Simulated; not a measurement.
Ts, 117 electrons, occupied as [Rn] 5f14 6d10 7s2 7p5 (a chosen configuration; the ground configuration is not known). All-electron calculation, Dirac Kohn-Sham, exchange-only PBE, spin-unpolarised, spherical densities, finite nucleus; open shells fill j = l - 1/2 first; Fermi nuclear charge, rms radius 6.13 fm (estimated from 0.836 A^(1/3) + 0.57 fm). Program: a radial shooting solver on a logarithmic mesh with Libxc functionals.

Radial electron density D(r) = 4 pi r^2 rho(r):

```
   r/bohr * D(r) (the largest magnitude, 244, reaches the edge; | marks zero)
0.0008216 |                  *
0.0009642 |                     *
 0.001131 |                        *
 0.001328 |                           *
 0.001558 |                               *
 0.001829 |                                   *
 0.002146 |                                       *
 0.002538 |                                          *
 0.002979 |                                             *
 0.003496 |                                                *
 0.004102 |                                                 *
 0.004814 |                                                  *
 0.005649 |                                                  *
  0.00663 |                                                *
 0.007842 |                                              *
 0.009203 |                                           *
   0.0108 |                                         *
  0.01267 |                                        *
  0.01487 |                                         *
  0.01745 |                                            *
  0.02048 |                                                *
  0.02423 |                                                    *
  0.02843 |                                                     *
  0.03337 |                                                   *
  0.03916 |                                                *
  0.04595 |                                             *
  0.05392 |                                             *
  0.06328 |                                                *
  0.07485 |                                                     *
  0.08784 |                                                      *
   0.1031 |                                                 *
    0.121 |                                          *
    0.142 |                                      *
   0.1666 |                                        *
   0.1955 |                                           *
   0.2313 |                                       *
   0.2714 |                             *
   0.3185 |                     *
   0.3737 |                  *
   0.4386 |                  *
   0.5147 |                 *
    0.604 |              *
   0.7145 |          *
   0.8384 |       *
   0.9839 |     *
    1.155 |    *
    1.355 |  *
     1.59 | *
    1.866 | *
    2.207 |*
     2.59 |*
     3.04 *
    3.567 *
    4.186 *
    4.912 *
    5.765 *
    6.819 *
    8.003 *
    9.391 *
    11.02 *
```

D(r) has 5 maxima, at r = 0.00485, 0.0282, 0.0831, 0.195, 0.449 bohr, and minima at 0.0126, 0.0498, 0.143, 0.383 bohr, inside which lie 2.34, 10.40, 30.26, 63.86 electrons.

The run behind this took 0.22 s on one thread (processor not recorded).
